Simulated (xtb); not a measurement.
Species: Cl₂Ga, SMILES `[Cl][Ga][Cl]` (charge 0, multiplicity 2).

Problem. Give a relaxed geometry from GFN2-xTB in xtb.

Solution. The end point of this relaxation (the atoms follow the SMILES).
Cartesian coordinates (Å) in one orientation:
```xyz
3

Cl     1.885    -0.316     0.000
Ga    -0.017     0.724     0.000
Cl    -1.868    -0.408     0.000
```
